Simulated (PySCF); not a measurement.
Cl₂Pb, charge -1, quartet, geometry from GFN2-xTB of the parent state (such geometries of metal compounds can be far from the true shape) (a state made from the parent by changing its charge; the spin is typed, not shown lowest) (core potentials on Pb) (a gas-phase anion, which may not be bound at this level).

Here is a job for PySCF.
```python
from pyscf import gto, scf

mol = gto.M(
    atom='''
Pb    0.00704312   -0.01025569    0.42593907
Cl    1.47900338    1.68337558   -1.01206530
Cl   -1.51297608   -1.63390696   -1.04246435
''',
    basis='def2-tzvp',
    ecp={'Pb': 'def2-tzvp'},
    charge=-1,
    spin=3,
    verbose=4,
)

mf = scf.ROHF(mol)
mf = mf.density_fit(auxbasis='def2-universal-jkfit')
mf.kernel()
```

Q: What does this run give for the number of basis functions?

A: 
```yaml
number_of_basis_functions: 124
```
